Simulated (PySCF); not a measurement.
H₄Si₂, SMILES [SiH3][SiH] (connectivity only; charge and spin as stated), neutral, multiplicity 1. Atoms are numbered in the order given.

```xyz
6

Si     0.1086    -1.3054     0.0000
H     -1.4115    -1.3279     0.0000
Si     0.0036     1.0603     0.0000
H     -0.7433     1.5116     1.2074
H     -0.7433     1.5116    -1.2074
H      1.3269     1.7366     0.0000
```

Geometry: ωB97X-D3(BJ)/def2-TZVP. The isomer is the one that the SMILES or the coordinates give; other isomers of the formula were not compared.

Level of theory: PBE/def2-TZVPD in PySCF.

ESP charges are fitted to the potential on shells at 1.4 to 2.0 van der Waals radii. Atomic charges (e):

```tsv
atom	ESP fit	meta-Löwdin	IAO
Si1	-0.05	0.10	0.12
H2	-0.03	-0.07	-0.10
Si3	0.43	0.15	0.23
H4	-0.10	-0.05	-0.08
H5	-0.10	-0.05	-0.08
H6	-0.15	-0.07	-0.10
```
